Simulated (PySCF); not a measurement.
# Dipole response of Ra (radium, neutral)

[Rn] 6d2, high-spin 3F determinant (an excited configuration). All numbers are calculated (PySCF 2.14, scalar relativity by spin-free X2C-1e, in aug-cc-pVTZ-X2C (10s9p7d4f, 100 functions)). Coupled (time-dependent) response in atomic units; α is the mean over directions.

```
 method  mean α (bohr³)      α xx, yy, zz  C₆ (like pair)    S(−4)
r2SCAN0            1179  1218, 1218, 1103           16710  6849000
```

S(−4) is the Cauchy moment in α(ω) = α(0) + S(−4) ω² + …

Spin-orbit coupling is absent.

α(iu) at r2SCAN0:

```json
{"u (hartree)": "0", "α(iu) (bohr³)": "1179"}
{"u (hartree)": "0.0500", "α(iu) (bohr³)": "172.1"}
{"u (hartree)": "0.100", "α(iu) (bohr³)": "97.92"}
{"u (hartree)": "0.200", "α(iu) (bohr³)": "49.30"}
{"u (hartree)": "0.300", "α(iu) (bohr³)": "31.51"}
{"u (hartree)": "0.500", "α(iu) (bohr³)": "17.88"}
{"u (hartree)": "0.750", "α(iu) (bohr³)": "11.15"}
{"u (hartree)": "1.00", "α(iu) (bohr³)": "7.730"}
{"u (hartree)": "1.50", "α(iu) (bohr³)": "4.398"}
{"u (hartree)": "2.00", "α(iu) (bohr³)": "2.871"}
{"u (hartree)": "3.00", "α(iu) (bohr³)": "1.531"}
{"u (hartree)": "5.00", "α(iu) (bohr³)": "0.6558"}
```

The components differ because the open shell of this determinant is not spherical; for a pure term their mean is the scalar polarisability.

Spin-orbit coupling, absent here, splits the open shell strongly.
